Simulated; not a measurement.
Consider the cleavage of the Si–Sb bond: `C[SiH](O)[SbH2]` + `O[SiH3]` → `C[SiH](O)O[SiH3]` + `[SbH3]`.

Isolated molecules relaxed with PBE0-D4/def2-TZVP; ΔE leaves out vibrations. CCSD(T)/CBS adds triple-zeta CCSD(T) − MP2 to the extrapolated MP2 energy (def2 sets, frozen cores). Functionals use def2-TZVPP. Elements past krypton have def2 core potentials. For Sb outer-core shells are correlated without core-valence functions, which leaves a few kJ/mol of doubt a bond. Each species was taken in one conformer, which may not be the lowest.

`C[SiH](O)[SbH2]`:

Cartesian coordinates in Å:
```
C -1.228 0.266 -0.586
Si 0.163 -0.669 0.233
O -0.144 -0.953 1.836
Sb 2.405 0.588 0.237
H -0.989 0.450 -1.637
H -2.162 -0.305 -0.548
H -1.391 1.229 -0.099
H 0.354 -1.962 -0.492
H -0.915 -1.479 2.054
H 1.603 2.081 0.465
H 2.304 0.754 -1.463
```

`O[SiH3]`:

```xyz
6

O    -1.029    0.197    0.739
Si    0.304    0.112   -0.226
H    -1.407   -0.625    1.052
H     1.443   -0.552    0.466
H     0.660    1.512   -0.551
H     0.028   -0.644   -1.479
```

`C[SiH](O)O[SiH3]`:

Z-matrix (Å, degrees):
```
C
Si 1 1.849
H 1 1.093 2 110.7
H 1 1.092 2 110.6 3 -119.7
H 1 1.092 2 110.8 3 120.1
O 2 1.644 1 106.3 3 58.6
O 2 1.637 1 111.1 3 -62.4
H 2 1.485 1 113.0 3 179.6
H 6 0.958 2 117.9 1 172.0
Si 7 1.634 2 144.7 1 61.2
H 10 1.486 7 110.2 2 81.9
H 10 1.488 7 110.7 2 -38.6
H 10 1.484 7 108.4 2 -158.5
```

`[SbH3]`:

Z-matrix (Å, degrees):
```
Sb
H 1 1.707
H 1 1.707 2 91.4
H 1 1.707 2 91.4 3 91.4
```

```
             level  ΔE (kJ/mol)
         r2SCAN-D4       -108.1
           PBE0-D4        -96.4
    MP2/def2-TZVPP       -107.0
SCS-MP2/def2-TZVPP       -113.9
     HF/def2-QZVPP       -136.1
    MP2/def2-QZVPP       -103.2
      HF/CBS(def2)       -136.4
    CCSD/CBS(def2)       -108.4
```

Question: What does CCSD(T)/CBS give? (Best estimate.)

Answer: the program gave: -104.7 kJ/mol. The listed levels differ from it by -3.4, 8.3, -2.3, -9.2, -31.4, 1.5, -31.7, -3.7 kJ/mol.

Largest T1 diagnostic among the species: 0.014.

In def2-TZVPP, CCSD(T) changes the Hartree–Fock value by +21.9 kJ/mol (the triples alone add +3.7 kJ/mol) and MP2 changes it by +27.2 kJ/mol. From PBE to PBE0 (25 % exact exchange), in def2-TZVPP and without D4, ΔE moves by −7.2 kJ/mol.

CCSD(T)/CBS has its own doubt, a few kJ/mol and more with outer-core shells, so smaller differences from it don't rank the levels.

Wall-clock times of runs on species here (4 to 13 atoms): PBE0-D4/def2-TZVPP single point (4 runs), 0.35 to 3.5 s each on 2 to 4 threads, plus one NVIDIA H100 GPU for one of the runs; MP2/def2-QZVPP single point (3 runs), 4.3 to 24 s each on 2 to 4 threads, plus one NVIDIA H100 GPU for one of the runs; CCSD(T)/def2-QZVPP single point, 8.5 s on 2 threads; PBE0-D4/def2-TZVP relaxation (4 runs), 1.9 to 52 s each on 2 to 4 threads, plus one NVIDIA H100 GPU for one of the runs. They ran on AMD EPYC 7R13 or Arm Neoverse V1 (where recorded). Some hosts and some GPUs were shared, and the program was a development build.
